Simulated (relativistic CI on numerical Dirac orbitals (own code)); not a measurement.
## Hs⁸⁹⁺: sensitivity of the levels to the model

Base calculation: Dirac-Coulomb-Breit CI, KLI orbitals optimised for each configuration, a model potential for QED, unscaled Slater integrals.

Configuration list (outside the closed core [Ne]): 3s2.3p6.3d, 3s2.3p5.3d2, 3s.3p6.3d2, 3s2.3p6.4s, 3s2.3p6.4p, 3s2.3p6.4d, 3s2.3p5.3d.4s, 3s2.3p6.4f, 3s2.3p5.3d.4p, 3p6.3d3, 3p5.3d4, 3p5.3d3.4s. Double excitations out of closed p, d and f shells are left out; levels of such configurations are missing from the list, as are those of other unlisted configurations, and high levels can miss mixing partners. These lack a partner that the ground configuration has and come out too high: 3s2.3p5.3d.4p.

Variants: (1) Breit term removed; (2) one mean potential for all configurations. Shifts of the energy above 3s2.3p6.3d 2D_3/2, in eV, for the lowest level and the first level of each name with at least 55 % of one term (blank where a level changes its place among those of its configuration and J or its character, or is not in the variant):

```tsv
Level	Base	Δ(1)	Δ(2)
3s2.3p6.3d 2D_3/2	0.00	0.00	0.00
3s2.3p5.3d2 4D°_1/2	429.85	+2.17	-0.86
3s2.3p6.3d 2D_5/2	443.93	+7.71	0.00
3s2.3p5.3d2 4G°_9/2	857.90	+13.95	-0.87
3s2.3p5.3d2 2H°_11/2	873.97	+17.85	-0.86
3s2.3p5.3d2 2G°_9/2	903.93	+14.65	-0.86
3s2.3p5.3d2 2F°_5/2	945.20	+12.49	-0.87
3s2.3p5.3d2 2P°_1/2	954.22	+9.52	-0.87
3s2.3p5.3d2 4G°_11/2	1299.19	+23.12	-0.87
3s.3p6.3d2 4F_3/2	3197.62	+8.52	-0.69
3s2.3p5.3d2 2H°_9/2	3240.67	+40.17	-0.86
3s.3p6.3d2 4F_7/2	3635.34	+18.50	-0.71
3s.3p6.3d2 4P_3/2	3652.95	+14.54	-0.70
3s.3p6.3d2 2G_9/2	3661.19	+21.78	-0.70
3s.3p6.3d2 2F_5/2	3668.44	+17.35	-0.70
3s.3p6.3d2 2G_7/2	3676.63	+19.24	-0.70
3s.3p6.3d2 2P_1/2	3692.44	+13.61	-0.70
3s.3p6.3d2 4F_9/2	4078.89	+27.31	-0.72
```

At this charge energies of transitions that change n are usually good to better than 1 %, and those within a shell (Δn = 0) to a few per cent.

Ionisation energy from the two ground configurations alone: base 13593.2 eV; Breit term removed 13610.3 eV. The NIST ASD value (theoretical) is 13600 eV.

LS names give the leading component of a level, which can be under half, so a name can repeat, a term be missing and a line seem to break the LS rules.

Timing: 3 timed runs behind this took 0.27 to 0.49 s of wall time each, on one thread of Arm Neoverse V2. The hosts were shared with other jobs.
